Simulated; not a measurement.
Ac XXXVIII, configuration [Kr] 4d10 4f6. Method: scalar-relativistic Kohn-Sham, BLYP, spin-polarised, spherical densities, finite nucleus; open shells are filled with parallel spins first (spin-orbit coupling, left out, can overturn this in heavy ions); Fermi nuclear charge, rms radius 5.6697 fm; computed with a radial shooting solver on a logarithmic mesh with Libxc functionals.

X-ray form factor f0, the Fourier transform of the density (f0(0) = 52):

| sin(theta)/lambda (1/angstrom) | f0 (electrons) |
|---|---|
| 0.05 | 51.932 |
| 0.1 | 51.730 |
| 0.15 | 51.395 |
| 0.2 | 50.932 |
| 0.25 | 50.345 |
| 0.3 | 49.642 |
| 0.4 | 47.920 |
| 0.5 | 45.838 |
| 0.6 | 43.482 |
| 0.8 | 38.307 |
| 1 | 33.072 |
| 1.25 | 27.217 |
| 1.5 | 22.597 |
| 2 | 16.928 |

Timing: the calculation behind this took 0.19 s on one thread (processor not recorded).
